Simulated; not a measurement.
Values are calculated unless marked as measured or tabulated.
Excited configurations of Sg IV: one electron is placed in a higher orbital outside [Rn] 5f14 6d2. The ground configuration is [Rn] 5f14 6d3. Code: a radial shooting solver on a logarithmic mesh with Libxc functionals. Model: Dirac Kohn-Sham, PBEsol, spin-unpolarised, spherical densities, point nucleus; open shells are shared between the two j in proportion to 2j + 1. Excitation = E - E(ground); binding = E(ion) - E, where the ion is the core of charge +4; n* = 4/sqrt(2 binding) in atomic units, and the quantum defect is n - n*. Eigenvalue and <r> are those of j = l + 1/2.

| outer orbital | excitation (eV) | binding (eV) | n* | quantum defect | <r> (bohr) |
|---|---|---|---|---|---|
| 6f | 20.059 | 14.484 | 3.877 | 2.123 | 4.077 |
| 7s | -0.559 | 35.102 | 2.490 | 4.510 | 2.518 |
| 7p | 9.253 | 25.290 | 2.934 | 4.066 | 3.349 |
| 7d | 18.510 | 16.033 | 3.685 | 3.315 | 4.601 |
| 7f | 25.066 | 9.477 | 4.793 | 2.207 | 7.292 |

The Delta-SCF ionisation energy is 34.543 eV (NIST Atomic Spectra Database: 35.5 eV, semi-empirical). Self-interaction in the functional shifts the binding energies and quantum defects, so they are the method's values and not measured ones. Spin polarisation and multiplet splitting are left out, so open shells lie too high by an amount that depends on their filling. Sharing an open shell by 2j + 1 raises it above the true ground level by a part of the spin-orbit splitting, which enters the differences from NIST. A negative excitation energy means that this level of theory puts the configuration below the NIST ground configuration.

Beside tabulated values, note that spin-unpolarised runs miss the spin-polarisation part of the exchange energy of open shells.

Timing: 7 timed runs behind this needed 0.22 to 0.25 s of wall time each (median 0.23 s), on one thread (processor not recorded).
